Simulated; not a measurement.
Minus the highest occupied eigenvalue as an estimate of the ionisation energy, Zn20+ to Zn29+. The LB94 potential has the -1/r tail that LDA and GGA lack but no energy functional. Method: scalar-relativistic Kohn-Sham, LB94 model potential, spin-polarised, spherical densities, finite nucleus; open shells are filled with parallel spins first; Fermi nuclear charge, rms radius 3.9283 fm; computed with a radial shooting solver on a logarithmic mesh with Libxc functionals.

| species | configuration | HOMO | -e(HOMO) (eV) | <r> (bohr) | IE, NIST (eV) | kind |
|---|---|---|---|---|---|---|
| Zn20+ | [Ne] | 2p | 1836.6 | 0.194 | 1847 | semi-emp. |
| Zn21+ | [He] 2s2 2p5 | 2p down | 1950.7 | 0.191 | 1961 | semi-emp. |
| Zn22+ | [He] 2s2 2p4 | 2p down | 2065.7 | 0.188 | 2085 | semi-emp. |
| Zn23+ | [He] 2s2 2p3 | 2p up | 2212.5 | 0.185 | 2214 | semi-emp. |
| Zn24+ | [He] 2s2 2p2 | 2p up | 2335.5 | 0.182 | 2358 | semi-emp. |
| Zn25+ | [He] 2s2 2p1 | 2p up | 2459.1 | 0.179 | 2492 | semi-emp. |
| Zn26+ | [He] 2s2 | 2s | 2660.8 | 0.208 | 2670 | semi-emp. |
| Zn27+ | [He] 2s1 | 2s up | 2778.3 | 0.206 | 2782.0 | theory |
| Zn28+ | [He] | 1s | 11813.9 | 0.0499 | 11864.9 | theory |
| Zn29+ | 1s1 | 1s up | 12325.2 | 0.0493 | 12388.9 | theory |

Reference values: NIST Atomic Spectra Database (exp. = measured, semi-emp. = semi-empirical, theory = theoretical value adopted there). Open shells are spherical and high-spin; term and fine-structure splittings are not resolved.

Timing: 10 timed runs behind this took 0.02 to 0.24 s of wall time each (median 0.09 s), on one thread (processor not recorded).
